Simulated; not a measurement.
Q: Name a neutral molecule of C, F, N, Si and H with LUMO energy (B3LYP/def2-TZVPP) between -1.35 and -1.05 eV and HOMO energy (PBE/def2-TZVPP) between -6.85 and -6.55 eV (PBE0-D4/def2-TZVP geometry).

A: `N=C(F)[SiH3]` (-1.10 eV, -6.83 eV); `FC1(F)N[SiH2]1` (-1.10 eV, -6.59 eV). Other molecules can fit too; these were computed, each in one conformer that needn't be the lowest.

B3LYP here is the variant with VWN-RPA as its local correlation; programs differ in this.

Wall-clock times of runs on species here: PBE0-D4/def2-TZVP vibrational analysis (2 runs), 77 s to 2.3 min each. They ran on 2 threads of Arm Neoverse V1 or Arm Neoverse V2. Shared hosts; development build.
